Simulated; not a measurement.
Calculation: B3LYP/cc-pVTZ // B3LYP-D3(BJ)/def2-TZVP run with an electronic-structure code.

Input:
```yaml
crystal:
  periodic: [false, false, false]
  atoms:
    - { symbol: C, position_ang: [-0.109793, 0.009776, 0.22409] }
    - { symbol: S, position_ang: [1.479416, -0.131735, 0.403077] }
    - { symbol: H, position_ang: [-0.595744, 0.974974, 0.09115] }
    - { symbol: H, position_ang: [-0.773875, -0.853015, 0.227505] }
basis:
  gaussian: { orbitals: cc-pVTZ }
hamiltonian:
  xc: b3lyp
```

Output:

```
Functional definition: B3LYP
568 factors; their error is unknown
mean field evaluation 1: about -11901.0372 eV, gradient 4.3e1 eV
mean field evaluation 2: about -11892.0916 eV, gradient 6.6e1 eV
mean field evaluation 4: about -11905.3251 eV, gradient 3.1e0 eV
mean field evaluation 8: about -11905.3563 eV, gradient 1.4e-2 eV
mean field -11905.35627643 eV, -437.5137734184 hartree, gradient 5.9e-5 eV, S^2 0.000000; 0 other end points of the search recorded, 0 dependent functions left out
reference -11905.35645677 eV, -437.5137800460 hartree; 12, 12 occupied and 80, 80 virtual orbitals, 568 factors
Total energy: -11905.35645677 eV, -437.5137800460 hartree
```
